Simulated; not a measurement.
Species: the bohrium ion Bh+. Configuration: [Rn] 5f14 6d4 7s1 7d1 (not the ground configuration). Method: scalar-relativistic Kohn-Sham, MS2 meta-GGA, spin-polarised, spherical densities, finite nucleus; open shells are filled with parallel spins first (spin-orbit coupling, left out, can overturn this in heavy ions); meta-GGA in the generalised Kohn-Sham scheme; Fermi nuclear charge, rms radius 5.97 fm (estimated from 0.836 A^(1/3) + 0.57 fm); computed with a radial shooting solver on a logarithmic mesh with Libxc functionals.

Normalised radial functions P(r) = r R(r), r in bohr:

r           7s up
0.003027   0.0661
0.00501    0.0613
0.00836    0.0322
0.01384   -0.0266
0.02309   -0.0885
0.03853   -0.0621
0.06378    0.0867
0.1064     0.0857
0.1762    -0.1686
0.294      0.0668
0.4866     0.1634
0.812     -0.3774
1.344      0.1336
2.243      0.7462
3.713      0.3861
6.195      0.0452
10.25      0.0007
17.11      0.0000

7s up: eigenvalue -19.322 eV, 6 radial nodes at r = 0.0113, 0.0488, 0.126, 0.274, 0.562, 1.25 bohr, <r> = 2.57 bohr, 90 % of the charge inside 3.66 bohr.

The run behind this took 0.37 s (wall time) on one thread of Intel Xeon Platinum 8375C. The host was shared with other jobs, which can slow a run.
